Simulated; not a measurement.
Reaction (substitution at a C–C bond): `FC/C(F)=C\C(F)(F)F` + `NC[SiH3]` → `FCNC[SiH3]` + `F/C=C/C(F)(F)F`

Computed with an electronic-structure code on PBE0-D4/def2-TZVP structures; ΔE is electronic, products minus reactants. CCSD(T)/CBS is the MP2 limit (def2-TZVPP, def2-QZVPP) plus CCSD(T) − MP2 in def2-TZVPP, frozen cores. Double bonds are as drawn, so ΔE can hold a change between cis and trans. Functionals use def2-TZVPP. One conformer a species, not always the lowest.

Problem. Is it downhill or uphill in electronic energy at CCSD(T)/CBS, and by how much? (An estimate is asked.)

Solution. The program gave: Downhill: ΔE = -15.3 kJ/mol.

Problem. What do these levels give: revPBE-D4, B97M-V, PBE0-D4, BHLYP-D4, ωB97X-V, PBE0, HF/def2-SVP, MP2/def2-SVP, HF/def2-QZVPP, MP2/def2-QZVPP, SCS-MP2/def2-QZVPP, CCSD/CBS(def2)? (Estimate.)

Solution. The program gave: revPBE-D4 -15.9, B97M-V -11.2, PBE0-D4 -15.9, BHLYP-D4 -17.9, ωB97X-V -16.7, PBE0 -17.0, HF/def2-SVP -29.6, MP2/def2-SVP -23.2, HF/def2-QZVPP -22.0, MP2/def2-QZVPP -15.9, SCS-MP2/def2-QZVPP -16.4, CCSD/CBS(def2) -15.7 kJ/mol.

Largest T1 diagnostic among the species: 0.012.

In def2-TZVPP, CCSD(T) changes the Hartree–Fock value by +6.3 kJ/mol (the triples alone add +0.4 kJ/mol) and MP2 changes it by +5.9 kJ/mol. At CCSD(T), def2-SVP lies −8.0 kJ/mol from the extrapolated value and def2-TZVPP −0.3 kJ/mol. Leaving LDA and LC-ωPBE aside and taking each functional with its dispersion term where it has one, the values, not all of them listed here, spread over 7.4 kJ/mol, from CAM-B3LYP-D4 to B97M-V.

Wall times of runs on species here (9 to 13 atoms): PBE-D4/def2-TZVPP single point (4 runs), 2 to 12 s each on 2 to 4 threads, plus one NVIDIA H100 GPU for one of the runs; PBE0-D4/def2-TZVP vibrational analysis (4 runs), 76 s to 6.8 min each on 2 to 4 threads, plus one NVIDIA H100 GPU for 2 of the runs. They ran on AMD EPYC 7R13 or Arm Neoverse V2 (where recorded). Some hosts and some GPUs were shared, and the program was a development build.
